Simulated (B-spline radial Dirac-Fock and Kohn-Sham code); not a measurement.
# Elastic scattering of 127 keV positrons by neutral lawrencium

Level of theory: relativistic (Dirac) partial waves in the static field of the Dirac-Fock atom, without polarisation or absorption potentials; a B-spline atomic structure program.

| θ (°) | dσ/dΩ (a₀²/sr) | Sherman function |
| --- | --- | --- |
| 5 | 2.59 | 0.000 |
| 10 | 0.260 | 0.001 |
| 15 | 0.0650 | 0.002 |
| 20 | 0.0230 | 0.003 |
| 25 | 0.0102 | 0.004 |
| 30 | 0.00522 | 0.006 |
| 35 | 0.00296 | 0.007 |
| 40 | 0.00180 | 0.009 |
| 45 | 0.00116 | 0.011 |
| 50 | 0.000786 | 0.012 |
| 55 | 0.000553 | 0.014 |
| 60 | 0.000402 | 0.016 |
| 65 | 0.000301 | 0.017 |
| 70 | 0.000231 | 0.018 |
| 75 | 0.000181 | 0.020 |
| 80 | 0.000145 | 0.021 |
| 85 | 0.000118 | 0.022 |
| 90 | 9.81e-05 | 0.022 |
| 95 | 8.25e-05 | 0.023 |
| 100 | 7.04e-05 | 0.023 |
| 105 | 6.09e-05 | 0.023 |
| 110 | 5.33e-05 | 0.023 |
| 115 | 4.72e-05 | 0.023 |
| 120 | 4.22e-05 | 0.022 |
| 125 | 3.82e-05 | 0.021 |
| 130 | 3.49e-05 | 0.020 |
| 135 | 3.22e-05 | 0.018 |
| 140 | 2.99e-05 | 0.017 |
| 145 | 2.81e-05 | 0.015 |
| 150 | 2.67e-05 | 0.013 |
| 155 | 2.55e-05 | 0.011 |
| 160 | 2.46e-05 | 0.009 |
| 165 | 2.39e-05 | 0.007 |
| 170 | 2.34e-05 | 0.005 |
| 175 | 2.31e-05 | 0.002 |

The total elastic cross section is 0.959 a₀², the first transport cross section 0.00356 a₀² and the second, weighted with (3/2) sin²θ, 0.00888 a₀². The mean deflection is ⟨1 − cos θ⟩ = 0.00372, and 0.031 % of the collisions scatter beyond 90°.

Values without a named source are computed, but for edge energies of neutral atoms, which are taken from tables.
